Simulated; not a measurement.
All-electron atom: Pu+ in [Rn] 5f6 7s1.

All-electron calculation, Dirac Kohn-Sham, Slater X-alpha with alpha = 0.636, spin-unpolarised, spherical densities, finite nucleus; open shells fill j = l - 1/2 first; Fermi nuclear charge, rms radius 5.8948 fm. Program: a radial shooting solver on a logarithmic mesh with Libxc functionals.

Energy parts (eV):
total: -806085.99
kinetic: 997150.22
electron-nucleus: -2090421.72
Hartree: 299458.41
exchange: -12272.90

Orbitals (lengths in bohr, moments of r in powers of bohr):
orbital  occ.  eigenvalue (eV)      <r>   <1/r>  small-component weight
1s1/2       2        -121731.4  0.01324   127.1                1.34e-01
2s1/2       2        -22918.55  0.05475   32.31                3.16e-02
2p1/2       2        -22147.00  0.04416   32.32                3.19e-02
2p3/2       4        -17894.83  0.05466   23.35                2.67e-02
3s1/2       2        -5823.987   0.1427   11.73                1.09e-02
3p1/2       2        -5465.987   0.1338   11.65                1.09e-02
3p3/2       4        -4481.225   0.1526   9.279                9.35e-03
3d3/2       4        -3906.234   0.1314   9.185                9.25e-03
3d5/2       6        -3708.682   0.1370   8.716                8.87e-03
4s1/2       2        -1501.494   0.3096   5.034                3.99e-03
4p1/2       2        -1338.043   0.3073   4.930                3.89e-03
4p3/2       4        -1078.398   0.3445   4.110                3.30e-03
4d3/2       4        -816.0595   0.3403   3.934                3.09e-03
4d5/2       6        -768.6386   0.3513   3.768                2.95e-03
4f5/2       6        -423.2258   0.3385   3.510                2.61e-03
4f7/2       8        -410.6518   0.3439   3.449                2.55e-03
5s1/2       2        -337.9531   0.6406   2.253                1.31e-03
5p1/2       2        -273.1341   0.6644   2.142                1.22e-03
5p3/2       4        -209.7566   0.7448   1.834                1.01e-03
5d3/2       4        -114.4330   0.8302   1.610                8.07e-04
5d5/2       6        -105.0436   0.8589   1.546                7.61e-04
6s1/2       2         -52.9931    1.425  0.9373                3.12e-04
6p1/2       2         -34.3872    1.601  0.8252                2.46e-04
6p3/2       4         -24.5893    1.867  0.6913                1.80e-04
7s1/2       1          -8.1223    3.846  0.3254                4.02e-05
5f5/2       6          -6.6139    1.436  0.9625                3.25e-04
5f7/2       0          -5.6368    1.508  0.9255                3.04e-04

The highest occupied level is 5f5/2 at -6.614 eV. For comparison, the ionisation energy in NIST's Atomic Spectra Database is 11.5 eV (semi-empirical). In exact Kohn-Sham theory the highest level is minus the ionisation energy, but local and semilocal functionals leave it too shallow, through self-interaction and a potential that decays too fast; potentials with the right tail come closer.

Beside tabulated values, note that spin-unpolarised runs miss the spin-polarisation part of the exchange energy of open shells.

Cost: the calculation behind this took 0.21 s of wall time on one thread (processor not recorded).
